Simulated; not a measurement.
Two structures of C$_{2}$H$_{7}$ClSi, singlet, reached by relaxing down either side of one saddle point (PBE0-D4/def2-TZVP). Energies are electronic, without zero-point energy. Basis: def2-TZVPP and def2-QZVPP; cores frozen in the correlated methods. Extrapolation: Hartree–Fock as exp(−7.88 √X), correlation as X^−2.97. First:

| atom | x (Å) | y (Å) | z (Å) |
| --- | --- | --- | --- |
| Si1 | -0.7258 | 1.2075 | -0.1362 |
| C2 | 0.6946 | 0.0026 | -0.0615 |
| C3 | 0.2299 | -1.4255 | 0.2161 |
| H4 | -0.2977 | -1.4987 | 1.1707 |
| H5 | -1.6721 | 0.8550 | -1.2247 |
| H6 | -1.4601 | 1.2523 | 1.1534 |
| Cl7 | -0.0242 | 3.1090 | -0.5162 |
| H8 | 1.3903 | 0.3429 | 0.7123 |
| H9 | 1.2389 | 0.0574 | -1.0097 |
| H10 | 1.0751 | -2.1164 | 0.2571 |
| H11 | -0.4486 | -1.7860 | -0.5615 |

Second:

Si1  (-1.140, 1.330, 0.096)
C2  (1.508, -0.786, -0.285)
C3  (0.548, -1.608, 0.111)
H4  (-1.852, 0.094, 0.490)
H5  (-0.667, 1.251, -1.303)
H6  (-0.030, 1.628, 1.027)
Cl7  (-2.486, 2.890, 0.211)
H8  (2.163, -0.292, 0.425)
H9  (1.682, -0.578, -1.335)
H10  (0.378, -1.822, 1.161)
H11  (-0.103, -2.107, -0.598)
(Å)

Problem. Which bonds change from the first to the second?

Solution. C₂H₇ClSi (CC[SiH2]Cl) → SiH₃Cl ([SiH3][Cl]) + C₂H₄ (C=C); bonds formed: Si1–H4; bonds broken: Si1–C2, C3–H4.

Problem. Give the saddle point's structure and its height above each. (Judge from chemistry; the value comes from the calculation.)

Solution. By the calculation: 74.65 kcal/mol above the first and 42.30 kcal/mol above the second (CCSD(T) at an estimated basis limit (MP2 extrapolated from triple and quadruple zeta, plus CCSD(T) − MP2 in triple zeta)).
```
11
angstrom
Si -0.6404 0.9382 0.0232
C 1.1243 -0.2661 -0.2637
C 0.1795 -1.2138 0.1471
H -1.2220 -0.4897 0.4130
H -0.8673 0.6772 -1.4129
H -0.1033 1.1302 1.3858
Cl -1.6377 2.8134 -0.0085
H 1.8721 0.0716 0.4410
H 1.3945 -0.2110 -1.3095
H 0.1889 -1.5840 1.1665
H -0.2884 -1.8661 -0.5821
```

No T1 diagnostic of these runs exceeds 0.015. The end structure is not quite a true minimum (one mode of 34i cm⁻¹).

Labels in which every atom is bracketed show which atoms are joined, not bond orders.

For scale, one of the runs: CCSD(T)/def2-TZVPP, 244 basis functions, launched by `dft run in.yaml --threads 4 --pin off --events-out ev --progress --plain --max-ram 9574MiB`. The run took 86 s on 4 CPU threads of an Arm Neoverse V2 (shared host), with 4.6 GiB of host memory at its peak.
